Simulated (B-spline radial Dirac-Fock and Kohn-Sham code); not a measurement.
**Binding energies of Ac⁶⁺**

System: the Ac⁶⁺ ion, 1s2 2s2 2p6 3s2 3p6 3d10 4s2 4p6 4d10 4f14 5s2 5p6 5d10 6s2 6p3; nuclear rms radius 5.6697 fm (A = 227).

Method: Dirac-Fock ΔSCF + Breit + QED. Computed with an atomic code on a B-spline grid. The model has no electron correlation. Energies are counted from the vacuum level. Subshells whose hole state is unreliable or did not converge are left out.

All terms are in eV, carry their sign (relaxation lowers the binding energy) and add up to the binding energy; ⟨r⟩ is the mean radius of the orbital in the initial state.

| subshell | −ε (Koopmans) | relaxation | Breit | self-energy | vacuum polarisation | binding energy | ⟨r⟩ (bohr) |
| --- | --- | --- | --- | --- | --- | --- | --- |
| K | 107581.4 | -98.68 | -427.57 | -298.74 | 71.17 | 106827.5 | 0.014 |
| L1 | 20074.3 | -57.92 | -52.04 | -47.72 | 10.89 | 19927.5 | 0.059 |
| L2 | 19309.2 | -63.57 | -86.13 | -3.40 | 1.11 | 19157.2 | 0.048 |
| L3 | 16055.3 | -58.05 | -47.18 | -4.26 | -0.34 | 15945.5 | 0.058 |
| M1 | 5134.2 | -31.33 | -10.07 | -11.18 | 2.53 | 5084.2 | 0.154 |
| M2 | 4788.2 | -32.90 | -17.11 | -1.06 | 0.28 | 4737.4 | 0.146 |
| M3 | 4037.1 | -29.85 | -8.68 | -1.10 | -0.11 | 3997.3 | 0.163 |
| M4 | 3486.7 | -33.42 | -7.47 | 0.75 | -0.12 | 3446.5 | 0.141 |
| M5 | 3333.0 | -32.41 | -4.87 | 0.36 | -0.11 | 3296.0 | 0.146 |
| N1 | 1367.7 | -12.72 | -2.20 | -2.91 | 0.66 | 1350.5 | 0.337 |
| N2 | 1212.4 | -12.94 | -3.87 | -0.21 | 0.07 | 1195.4 | 0.337 |
| N3 | 1017.4 | -11.27 | -1.65 | -0.22 | -0.04 | 1004.3 | 0.371 |
| N4 | 767.6 | -11.45 | -1.14 | 0.23 | -0.04 | 755.2 | 0.370 |
| N5 | 731.1 | -10.97 | -0.53 | 0.14 | -0.04 | 719.7 | 0.380 |
| N6 | 402.3 | -11.58 | 0.11 | 0.20 | -0.03 | 391.0 | 0.375 |
| N7 | 393.2 | -11.33 | 0.37 | 0.16 | -0.03 | 382.4 | 0.381 |
| O1 | 356.4 | -3.52 | -0.43 | -0.67 | 0.15 | 351.9 | 0.719 |
| O3 | 251.6 | -2.77 | -0.25 | -0.02 | -0.01 | 248.5 | 0.827 |
| O4 | 159.0 | -2.27 | -0.09 | 0.07 | -0.01 | 156.7 | 0.935 |
| O5 | 152.5 | -2.11 | 0.01 | 0.05 | -0.01 | 150.4 | 0.963 |
| P1 | 106.2 | -0.47 | -0.08 | -0.15 | 0.03 | 105.6 | 1.546 |
| P2,3 | 82.35 | -0.32 | -0.08 | 0.00 | 0.00 | 81.95 | 1.837 |

For the deepest level, K (1s), the Breit terms make up -0.400 % of the binding energy, QED -0.213 % and orbital relaxation -0.092 %.

Going to the tabulated ground configuration of the next ion removes an electron from P2,3 (6p), computed at 81.95 eV. NIST lists 79 ± 2 eV as the ionisation energy of this species (theoretical), -2.95 eV from the computed value. Where a p, d or f shell is open in either ion the computed value averages over both j values and all terms, while the table refers to the lowest levels; that difference holds spin-orbit splitting (largest in heavy or highly charged ions), term energies where several electrons share open shells, and correlation, and it can reach 10 % or more.
